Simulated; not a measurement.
Consider the redistribution: `[AlH2][CH2][SiH2][GeH3]` + `B[SiH2]F` → `B[SiH2][GeH3]` + `F[SiH2][CH2][AlH2]`.

Calculated with an electronic-structure code (gas phase, PBE0-D4/def2-TZVP geometries, no zero-point term in ΔE). CBS: MP2 limit from def2 TZ/QZ plus the TZ coupled-cluster correction, frozen cores. For Ge outer-core shells are correlated without core-valence functions, which leaves a few kJ/mol of doubt a bond. Scalar relativity is left out up to krypton. One conformer a species, not always the lowest.

| species | HF/CBS(def2) energy (Eh) |
| --- | --- |
| `[AlH2][CH2][SiH2][GeH3]` | -2649.41398 |
| `B[SiH2]F` | -415.49257 |
| `B[SiH2][GeH3]` | -2393.09620 |
| `F[SiH2][CH2][AlH2]` | -671.82229 |

Task: Work out ΔE.

Result: ΔE = (-2393.09620) + (-671.82229) − (-2649.41398) − (-415.49257) = -0.01194 Eh = -31.3 kJ/mol. CCSD(T)/CBS gives -16.3 kJ/mol.

Task: What do rigid-rotor, harmonic-oscillator terms from PBE0-D4/def2-TZVP frequencies (298.15 K, 1 bar) make of the CCSD(T)/CBS value? (Estimate.)

Result: The calculation gave: ΔZPE = -0.4 kJ/mol, ΔH = -14.8 kJ/mol, ΔS = 30 J/(mol·K), ΔG = -23.7 kJ/mol.

Largest T1 diagnostic among the species: 0.013.

At CCSD(T), def2-SVP lies −7.9 kJ/mol from the extrapolated value and def2-TZVPP −1.9 kJ/mol. The D4 term adds +7.1 kJ/mol with B3LYP and +3.8 kJ/mol with PBE0; it sums over pairs of atoms, weighted by their polarisabilities, and B3LYP, whose exchange is more repulsive, gets the larger term. Leaving LDA and LC-ωPBE aside and taking each functional with its dispersion term where it has one, the values, not all of them listed here, spread over 9.8 kJ/mol, from B2PLYP to PBE-D4. LDA lies +10.3 kJ/mol from PBE without D4.

B3LYP here is the variant with VWN-RPA as its local correlation; programs differ in this.

Wall-clock times of runs on species here (7 to 13 atoms): PBE-D4/def2-TZVPP single point (4 runs), 1.1 to 3.8 s each; LC-wPBE/def2-TZVPP single point (4 runs), 1.1 to 3.9 s each; PBE0-D4/def2-TZVPP single point (4 runs), 1.1 to 4.3 s each; PBE0-D4/def2-TZVP relaxation (4 runs), 6.5 s to 2.1 min each; CCSD(T)/def2-TZVPP single point (4 runs), 11 s to 3.8 min each; PBE0-D4/def2-TZVP vibrational analysis (4 runs), 31 s to 3.5 min each. They ran on 2 to 4 threads of various Arm Neoverse and Intel Xeon processors. The hosts were shared, and the program was a development build.
